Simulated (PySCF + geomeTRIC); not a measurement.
Species: C$_{3}$H$_{8}$Si, SMILES `C[SiH]1CC1` (charge 0, multiplicity 1).

Q: Give a relaxed geometry from PBE0-D3(BJ)/def2-TZVP (PySCF + geomeTRIC).

A: the end point of this relaxation (outside a Z-matrix the atoms follow the SMILES, hydrogens last).
Bond lengths (Å): C1–Si2 1.862, C1–H5 1.092, C1–H6 1.092, C1–H7 1.092, Si2–C3 1.844, Si2–C4 1.844, Si2–H8 1.481, C3–C4 1.551, C3–H9 1.085, C3–H10 1.086, C4–H11 1.085, C4–H12 1.086. Angles (°): Si2–C1–H5 111.2, Si2–C1–H6 111.2, Si2–C1–H7 109.8, H5–C1–H6 108.2, H5–C1–H7 108.2, H6–C1–H7 108.2, C1–Si2–C3 120.7, C1–Si2–C4 120.7, C1–Si2–H8 114.9, C3–Si2–C4 49.7, C3–Si2–H8 117.7, C4–Si2–H8 117.7, Si2–C3–C4 65.1, Si2–C3–H9 120.0, Si2–C3–H10 119.5, C4–C3–H9 116.1, C4–C3–H10 115.9, H9–C3–H10 112.3, Si2–C4–C3 65.1, Si2–C4–H11 120.0, Si2–C4–H12 119.5, C3–C4–H11 116.1, C3–C4–H12 115.9, H11–C4–H12 112.3.
